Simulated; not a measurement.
Question: Spin polarisation of the 3p1 shell in Si+. Start: [Ne] 3s2 3p(up 0.5, down 0.5); electrons of 3p are moved from spin down to spin up, other shells keep equal spins. Method: scalar-relativistic Kohn-Sham, PBE, spin-polarised, spherical densities, finite nucleus; Fermi nuclear charge, rms radius of each element as measured or else 0.836 A^(1/3) + 0.57 fm; computed with a radial shooting solver on a logarithmic mesh with Libxc functionals. Estimate the energy gained and the exchange splitting at a moment of 1 Bohr magnetons.

Answer: At moment 1 the spin-polarisation energy is -0.273 eV and the 3p exchange splitting 1.102 eV, that is 1.102 eV per Bohr magneton; E = -I m^2/4 would give I = 1.091 eV.

Two timed runs behind this took 0.16 s of wall time each, on one thread (processor not recorded).
